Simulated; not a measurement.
Sg IV, configuration [Rn] 5f14 6d3.

Method: scalar-relativistic Kohn-Sham, r2SCAN, spin-polarised, spherical densities, finite nucleus; open shells are filled with parallel spins first (spin-orbit coupling, left out, can overturn this in heavy ions); meta-GGA in the generalised Kohn-Sham scheme; Fermi nuclear charge, rms radius 5.97 fm (estimated from 0.836 A^(1/3) + 0.57 fm); computed with a radial shooting solver on a logarithmic mesh with Libxc functionals.

Energy parts (hartree):
part                        energy
total                  -40457.6443
kinetic                 51259.3194
electron-nucleus      -105673.3646
Hartree                 14569.7187
exchange-correlation     -613.3177

Orbitals (lengths in bohr, moments of r in powers of bohr):
| orbital | occ. | eigenvalue (hartree) | <r> |
|---|---|---|---|
| 1s up | 1 | -6096.652 | 0.01087 |
| 1s down | 1 | -6096.653 | 0.01087 |
| 2s up | 1 | -1210.838 | 0.04557 |
| 2s down | 1 | -1210.834 | 0.04557 |
| 2p up | 3 | -943.8709 | 0.04465 |
| 2p down | 3 | -943.8671 | 0.04465 |
| 3s up | 1 | -320.6241 | 0.1183 |
| 3s down | 1 | -320.6241 | 0.1183 |
| 3p up | 3 | -248.5657 | 0.1262 |
| 3p down | 3 | -248.5656 | 0.1262 |
| 3d up | 5 | -199.3982 | 0.1160 |
| 3d down | 5 | -199.3961 | 0.1160 |
| 4s up | 1 | -89.54000 | 0.2529 |
| 4s down | 1 | -89.53770 | 0.2529 |
| 4p up | 3 | -66.10947 | 0.2792 |
| 4p down | 3 | -66.10796 | 0.2792 |
| 4d up | 5 | -47.28374 | 0.2884 |
| 4d down | 5 | -47.28147 | 0.2884 |
| 4f up | 7 | -29.03347 | 0.2763 |
| 4f down | 7 | -29.03116 | 0.2762 |
| 5s up | 1 | -22.52639 | 0.5077 |
| 5s down | 1 | -22.51853 | 0.5077 |
| 5p up | 3 | -14.92693 | 0.5802 |
| 5p down | 3 | -14.92108 | 0.5804 |
| 5d up | 5 | -8.26380 | 0.6620 |
| 5d down | 5 | -8.25962 | 0.6619 |
| 5f up | 7 | -2.14321 | 0.8626 |
| 5f down | 7 | -2.12793 | 0.8547 |
| 6s up | 1 | -4.42404 | 1.087 |
| 6s down | 1 | -4.39555 | 1.079 |
| 6p up | 3 | -2.56795 | 1.365 |
| 6p down | 3 | -2.49601 | 1.345 |
| 6d up | 3 | -1.10734 | 1.955 |
| 6d down | 0 | -0.98821 | 1.949 |
| 7s up | 0 | -1.11455 | 2.522 |
| 7s down | 0 | -0.98980 | 2.587 |
| 7p up | 0 | -0.72898 | 3.289 |

The highest occupied level is 6d up at -30.132 eV. The configuration is held as typed, so some empty levels lie below it. The spin density at the nucleus is -129.8 e/bohr^3 (1s 0.1, 2s -8.3, 3s 4.2, 4s 8.2, 5s 1.2, 6s -135.2). Summed over all electrons, <r^2> = 51.23 bohr^2, which gives a Langevin (diamagnetic) susceptibility term of -40.6 x 10^-6 cm^3/mol.

Run on one thread of a shared host, so times are rough (Arm Neoverse N1): 0.46 s of CPU time, 0.46 s wall, 13 iterations on 2297 mesh points.
